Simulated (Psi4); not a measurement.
C3H9SiTe, charge +1, singlet, geometry from GFN2-xTB (a state made from the parent by changing its charge) (core potentials on Te); PBE/def2-SV(P) in Psi4.

Psi4 was given this input:
```
memory 2 GB

molecule {
1 1
  C    -0.83904068    1.52898452   -1.90901237
  Si   -0.46233730   -0.24052624   -1.29983300
  C     1.04790900   -1.09606218   -2.09443204
  C    -1.97805725   -1.35332474   -0.97052193
  Te    0.43579287    0.22671677    1.22520497
  H    -1.21501114    1.49723773   -2.92852557
  H    -1.59474686    2.01509542   -1.29518113
  H     0.05104906    2.15501822   -1.90646577
  H     1.92514487   -0.45214670   -2.09062236
  H     1.30564397   -2.01980887   -1.58018583
  H     0.82923947   -1.34663955   -3.12940230
  H    -2.44897904   -1.62534817   -1.91180018
  H    -1.69970945   -2.27531896   -0.46393177
  H    -2.72600447   -0.84757959   -0.36308368
}

set basis def2-sv(p)

energy('pbe')
print_variables()
```

**Question.** What does Psi4 print? Leave out banner, timings and long lists.

**Answer.** 
```
   => Loading Basis Set <=

    Name: DEF2-SV(P)
    Role: ORBITAL
    Keyword: BASIS

    !!!  WARNING: ECP capability is in beta. Please check occupations closely.  !!!

         ---------------------------------------------------------
                                   SCF
               by Justin Turney, Rob Parrish, Andy Simmonett
                          and Daniel G. A. Smith
                              RKS Reference
         ---------------------------------------------------------

  ==> Geometry <==

    Molecular point group: c1
    Full point group: C1

    Geometry (in Angstrom), charge = 1, multiplicity = 1:

       Center              X                  Y                   Z               Mass
    ------------   -----------------  -----------------  -----------------  -----------------
         C           -0.921966917803     1.485842996525    -2.142154411682    12.000000000000
         SI          -0.545263537803    -0.283667763475    -1.532975041682    27.976926534650
         C            0.964982762197    -1.139203703475    -2.327574081682    12.000000000000
         C           -2.060983487803    -1.396466263475    -1.203663971682    12.000000000000
         TE           0.352866632197     0.183575246525     0.992062928318   129.906222748000
         H           -1.297937377803     1.454096206525    -3.161667611682     1.007825032230
         H           -1.677673097803     1.971953896525    -1.528323171682     1.007825032230
         H           -0.031877177803     2.111876696525    -2.139607811682     1.007825032230
         H            1.842218632197    -0.495288223475    -2.323764401682     1.007825032230
         H            1.222717732197    -2.062950393475    -1.813327871682     1.007825032230
         H            0.746313232197    -1.389781073475    -3.362544341682     1.007825032230
         H           -2.531905277803    -1.668489693475    -2.144942221682     1.007825032230
         H           -1.782635687803    -2.318460483475    -0.697073811682     1.007825032230
         H           -2.808930707803    -0.890721113475    -0.596225721682     1.007825032230

  Running in c1 symmetry.

  Rotational constants: A =      0.09537  B =      0.03319  C =      0.03319 [cm^-1]
  Rotational constants: A =   2859.26174  B =    994.86187  C =    994.86187 [MHz]
  Nuclear repulsion =  319.295548214195662

  Charge       = 1
  Multiplicity = 1
  Electrons    = 64
  Nalpha       = 32
  Nbeta        = 32

  ==> Algorithm <==

  SCF Algorithm Type is DF.
  DIIS enabled.
  MOM disabled.
  Fractional occupation disabled.
  Guess Type is SAD.
  Energy threshold   = 1.00e-06
  Density threshold  = 1.00e-06
  Integral threshold = 1.00e-12

  ==> Primary Basis <==

  Basis Set: DEF2-SV(P)
    Blend: DEF2-SV(P)
    Number of shells: 54
    Number of basis functions: 104
    Number of Cartesian functions: 110
    Spherical Harmonics?: true
    Max angular momentum: 2

  Core potential: DEF2-SV(P)
    Number of shells: 4
    Number of ECP primitives: 18
    Number of ECP core electrons: 28
    Max angular momentum: 3

  ==> DFT Potential <==

   => LibXC <=

    Version 7.1.2
    S. Lehtola, C. Steigemann, M. J. T. Oliveira, and M. A. L. Marques,  SoftwareX 7, 1–5 (2018) (10.1016/j.softx.2017.11.002)

   => Composite Functional: PBE <=

    PBE GGA Exchange-Correlation Functional

    J.P. Perdew et. al., Phys. Rev. Lett., 77(18), 3865-3868, 1996

    Deriv               =              1
    GGA                 =           TRUE
    Meta                =          FALSE

    Exchange Hybrid     =          FALSE
    MP2 Hybrid          =          FALSE

   => Exchange Functionals <=

    1.0000     XC_GGA_X_PBE

   => Correlation Functionals <=

    1.0000     XC_GGA_C_PBE

   => LibXC Density Thresholds  <==

    XC_GGA_C_PBE:  1.00E-12
    XC_GGA_X_PBE:  1.00E-15

   => Molecular Quadrature <=

    Radial Scheme          =       TREUTLER
    Pruning Scheme         =           NONE
    Nuclear Scheme         =       TREUTLER

    Blocking Scheme        =         OCTREE
    BS radius alpha        =              1
    Pruning alpha          =              1
    Radial Points          =             75
    Spherical Points       =            302
    Total Points           =         297847
    Total Blocks           =           2234
    Max Points             =            256
    Max Functions          =            102
    Weights Tolerance      =       1.00E-15

   => Loading Basis Set <=

    Name: (DEF2-SV(P) AUX)
    Role: JKFIT
    Keyword: DF_BASIS_SCF

  ==> Integral Setup <==

  SCF_SUBTYPE=INCORE selected. In-core MEM_DF algorithm will be used.
  Using in-core AOs.

  ==> MemDFJK: Density-Fitted J/K Matrices <==

    J tasked:                   Yes
    K tasked:                    No
    wK tasked:                   No
    Algorithm:                 Core
    Schwarz Cutoff:           1E-12
    Mask sparsity (%):       0.7581
    Fitting Condition:        1E-10

   => Auxiliary Basis Set <=

  Basis Set: (DEF2-SV(P) AUX)
    Blend: DEF2-UNIVERSAL-JKFIT
    Number of shells: 213
    Number of basis functions: 733
    Number of Cartesian functions: 911
    Spherical Harmonics?: true
    Max angular momentum: 5

  Minimum eigenvalue in the overlap matrix is 4.3842387609E-03.
  Reciprocal condition number of the overlap matrix is 7.8420073170E-04.
    Using symmetric orthogonalization.

  ==> Pre-Iterations <==

  SCF Guess: Superposition of Atomic Densities via on-the-fly atomic UHF (no occupation information).

   -------------------------
    Irrep   Nso     Nmo
   -------------------------
     A        104     104
   -------------------------
    Total     104     104
   -------------------------

  ==> Iterations <==

                           Total Energy        Delta E     RMS |[F,P]|

   @DF-RKS iter SAD:  -674.04553909159006   -6.74046e+02   0.00000e+00
   @DF-RKS iter   1:  -675.66306931398765   -1.61753e+00   1.14452e-02 DIIS/ADIIS
[...]
   @DF-RKS iter  46:  -676.40401000727741    2.60644e-03   8.66715e-04 DIIS/ADIIS
   @DF-RKS iter  47:  -676.40415122285901   -1.41216e-04   8.59689e-04 DIIS/ADIIS
   @DF-RKS iter  48:  -676.40388925680986    2.61966e-04   8.71916e-04 DIIS/ADIIS
   @DF-RKS iter  49:  -676.40986298664939   -5.97373e-03   5.03423e-04 DIIS/ADIIS
   @DF-RKS iter  50:  -676.40723846496917    2.62452e-03   6.75272e-04 DIIS/ADIIS
   @DF-RKS iter  51:  -676.40539930055672    1.83916e-03   7.90907e-04 DIIS/ADIIS
   @DF-RKS iter  52:  -676.40779405536023   -2.39475e-03   6.52546e-04 DIIS/ADIIS
   @DF-RKS iter  53:  -676.40998145498861   -2.18740e-03   4.74125e-04 DIIS/ADIIS
   @DF-RKS iter  54:  -676.41000385943119   -2.24044e-05   4.71887e-04 DIIS/ADIIS
   @DF-RKS iter  55:  -676.40952605387861    4.77806e-04   5.13375e-04 DIIS/ADIIS
   @DF-RKS iter  56:  -676.41002501918115   -4.98965e-04   4.59952e-04 DIIS/ADIIS
   @DF-RKS iter  57:  -676.40911656794117    9.08451e-04   5.40081e-04 DIIS/ADIIS
   @DF-RKS iter  58:  -676.40970222318913   -5.85655e-04   4.90107e-04 DIIS/ADIIS
   @DF-RKS iter  59:  -676.40536631106977    4.33591e-03   7.92748e-04 DIIS/ADIIS
   @DF-RKS iter  60:  -676.40738475140938   -2.01844e-03   6.65297e-04 DIIS/ADIIS
   @DF-RKS iter  61:  -676.40599693519323    1.38782e-03   7.51440e-04 DIIS/ADIIS
   @DF-RKS iter  62:  -676.40612498894120   -1.28054e-04   7.44282e-04 DIIS/ADIIS
   @DF-RKS iter  63:  -676.40641421764508   -2.89229e-04   7.24731e-04 DIIS/ADIIS
   @DF-RKS iter  64:  -676.40648085272971   -6.66351e-05   7.23921e-04 DIIS/ADIIS
   @DF-RKS iter  65:  -676.40755651136556   -1.07566e-03   6.53749e-04 DIIS/ADIIS
   @DF-RKS iter  66:  -676.40990517006423   -2.34866e-03   4.71791e-04 DIIS/ADIIS
   @DF-RKS iter  67:  -676.41009766330399   -1.92493e-04   4.56053e-04 DIIS/ADIIS
   @DF-RKS iter  68:  -676.40987732081123    2.20342e-04   4.73231e-04 DIIS/ADIIS
   @DF-RKS iter  69:  -676.40373494428968    6.14238e-03   8.83652e-04 DIIS/ADIIS
   @DF-RKS iter  70:  -676.40374887900259   -1.39347e-05   8.83328e-04 DIIS/ADIIS
   @DF-RKS iter  71:  -676.40404510228336   -2.96223e-04   8.63800e-04 DIIS/ADIIS
   @DF-RKS iter  72:  -676.40494077049993   -8.95668e-04   8.17816e-04 DIIS/ADIIS
   @DF-RKS iter  73:  -676.40630046552985   -1.35970e-03   7.55514e-04 DIIS/ADIIS
   @DF-RKS iter  74:  -676.40864001008242   -2.33954e-03   5.81524e-04 DIIS/ADIIS
   @DF-RKS iter  75:  -676.40820620521151    4.33805e-04   6.09947e-04 DIIS/ADIIS
   @DF-RKS iter  76:  -676.40621958694010    1.98662e-03   7.44449e-04 DIIS/ADIIS
   @DF-RKS iter  77:  -676.40832400759632   -2.10442e-03   6.04898e-04 DIIS/ADIIS
   @DF-RKS iter  78:  -676.40877353552128   -4.49528e-04   5.64847e-04 DIIS/ADIIS
   @DF-RKS iter  79:  -676.40534451067333    3.42902e-03   7.94321e-04 DIIS/ADIIS
   @DF-RKS iter  80:  -676.40760403544971   -2.25952e-03   6.51610e-04 DIIS/ADIIS
   @DF-RKS iter  81:  -676.40914441342932   -1.54038e-03   5.39864e-04 DIIS/ADIIS
   @DF-RKS iter  82:  -676.40675841209008    2.38600e-03   7.17777e-04 DIIS/ADIIS
   @DF-RKS iter  83:  -676.40554328745839    1.21512e-03   7.93009e-04 DIIS/ADIIS
   @DF-RKS iter  84:  -676.40762972136486   -2.08643e-03   6.68721e-04 DIIS/ADIIS
   @DF-RKS iter  85:  -676.40733273191859    2.96989e-04   6.82055e-04 DIIS/ADIIS
   @DF-RKS iter  86:  -676.40451829224378    2.81444e-03   8.41561e-04 DIIS/ADIIS
   @DF-RKS iter  87:  -676.40545245517171   -9.34163e-04   7.86277e-04 DIIS/ADIIS
   @DF-RKS iter  88:  -676.40449332046944    9.59135e-04   8.43090e-04 DIIS/ADIIS
   @DF-RKS iter  89:  -676.40552426442150   -1.03094e-03   7.87483e-04 DIIS/ADIIS
   @DF-RKS iter  90:  -676.40839112823710   -2.86686e-03   5.96891e-04 DIIS/ADIIS
   @DF-RKS iter  91:  -676.40993161608230   -1.54049e-03   4.71065e-04 DIIS/ADIIS
   @DF-RKS iter  92:  -676.40923686450310    6.94752e-04   5.34181e-04 DIIS/ADIIS
   @DF-RKS iter  93:  -676.40445621329286    4.78065e-03   8.37838e-04 DIIS/ADIIS
   @DF-RKS iter  94:  -676.40428607733702    1.70136e-04   8.47631e-04 DIIS/ADIIS
   @DF-RKS iter  95:  -676.40465949521638   -3.73418e-04   8.29111e-04 DIIS/ADIIS
   @DF-RKS iter  96:  -676.40547533890458   -8.15844e-04   7.84794e-04 DIIS/ADIIS
   @DF-RKS iter  97:  -676.40643320448339   -9.57866e-04   7.24715e-04 DIIS/ADIIS
   @DF-RKS iter  98:  -676.40811503435987   -1.68183e-03   6.10168e-04 DIIS/ADIIS
   @DF-RKS iter  99:  -676.40924028629104   -1.12525e-03   5.30842e-04 DIIS/ADIIS
   @DF-RKS iter 100:  -676.40925701829383   -1.67320e-05   5.29508e-04 DIIS/ADIIS

PsiException: Could not converge SCF iterations in 100 iterations.

  Failed to converge.

Traceback (most recent call last):
  File "psi4", line 375, in <module>
  File "<string>", line 34, in <module>
  File "site-packages/psi4/driver/driver.py", line 533, in energy
  File "site-packages/psi4/driver/procrouting/proc.py", line 2760, in run_scf
  File "site-packages/psi4/driver/procrouting/proc.py", line 2047, in scf_helper
  File "site-packages/psi4/driver/procrouting/scf_proc/scf_iterator.py", line 93, in scf_compute_energy
  File "site-packages/psi4/driver/procrouting/scf_proc/scf_iterator.py", line 86, in scf_compute_energy
  File "site-packages/psi4/driver/procrouting/scf_proc/scf_iterator.py", line 609, in scf_iterate

psi4.driver.p4util.exceptions.SCFConvergenceError: Could not converge SCF iterations in 100 iterations.

Printing out the relevant lines from the Psithon --> Python processed input file:
      H    -1.69970945   -2.27531896   -0.46393177
      H    -2.72600447   -0.84757959   -0.36308368
    """)
    core.IO.set_default_namespace("")
    core.set_global_option("BASIS", "def2-sv(p)")
--> energy('pbe')
    print_variables()

!-------------------------------------------------------!
!                                                       !
!  Could not converge SCF iterations in 100 iterations. !
!                                                       !
!-------------------------------------------------------!
```

The run did not converge; its last values are not results.
